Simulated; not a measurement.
# Ligand exchange: AuH + B(OH)F2 → AuOH + BHF2

Species: AuH, singlet; B(OH)F2 (difluorohydroxyborane), singlet; AuOH `[OH][Au]`, singlet; BHF2 `FBF`, singlet. The partners trade H for OH: Au–H and B–OH bonds give way to Au–OH and B–H.

Shapes, held fixed at every level: PBE0-D4/def2-TZVP. Programs: an electronic-structure code. The zero-point and thermal change to 298 K, harmonic and unscaled (PBE0-D4/def2-TZVP), is +0.6 kJ/mol.

```json
{"level": "SPW92/def2-TZVPP", "kind": "LDA", "ΔH(298 K) (kJ/mol)": "+271.1", "less CCSD(T)/def2-TZVPP": "+17.9", "core time (sum over the molecules)": "5.1 s"}
{"level": "PBE0-D4/def2-TZVPP", "kind": "global hybrid", "ΔH(298 K) (kJ/mol)": "+253.6", "less CCSD(T)/def2-TZVPP": "+0.4", "core time (sum over the molecules)": "8.9 s"}
{"level": "wB97M-V/def2-TZVPP", "kind": "range-separated hybrid", "ΔH(298 K) (kJ/mol)": "+244.8", "less CCSD(T)/def2-TZVPP": "-8.4", "core time (sum over the molecules)": "27 s"}
{"level": "B2PLYP/def2-TZVPP", "kind": "double hybrid", "ΔH(298 K) (kJ/mol)": "+245.9", "less CCSD(T)/def2-TZVPP": "-7.3", "core time (sum over the molecules)": "14 s"}
{"level": "MP2/def2-SVP", "kind": "perturbation theory", "ΔH(298 K) (kJ/mol)": "+287.3", "less CCSD(T)/def2-TZVPP": "+34.1", "core time (sum over the molecules)": "–"}
{"level": "MP2/def2-TZVPP", "kind": "perturbation theory", "ΔH(298 K) (kJ/mol)": "+260.8", "less CCSD(T)/def2-TZVPP": "+7.6", "core time (sum over the molecules)": "–"}
{"level": "CCSD(T)/def2-TZVPP", "kind": "coupled cluster or CI", "ΔH(298 K) (kJ/mol)": "+253.2", "less CCSD(T)/def2-TZVPP": "0.0", "core time (sum over the molecules)": "54 s"}
```

The highest level, CCSD(T)/def2-TZVPP, gives ΔH(298 K) = +253.2 kJ/mol; the levels span +244.8 to +287.3. The column of differences is taken from that level and isn't an error. No measured value is set beside it here. For atoms past krypton def2 sets carry core potentials with scalar relativity. Outer-core shells of Au are correlated, in sets that cover them unevenly. Core time is wall time times threads, on shared x86 and Arm servers, and rough.

Timing: 28 timed runs behind this (inputs of 2 to 5 atoms) took 0.35 to 20 s of wall time each (median 1.5 s), on 2 to 4 threads of AMD EPYC 7R13 or Intel Xeon Platinum 8259CL (where recorded). Of these: CCSD(T)/def2-SVP single point (4 runs), 0.4 to 1.7 s each; PBE0-D4/def2-TZVPP single point (4 runs), 0.6 to 1.4 s each; wB97M-V/def2-TZVPP single point (4 runs), 1.9 to 4.3 s each; CCSD(T)/def2-TZVPP single point (4 runs), 1.6 to 7 s each; PBE0-D4/def2-TZVP vibrational analysis (4 runs), 6.5 to 20 s each. The times give a sense of scale, and aren't a controlled comparison. Some hosts were shared, so the times are rough. The program was a development build.
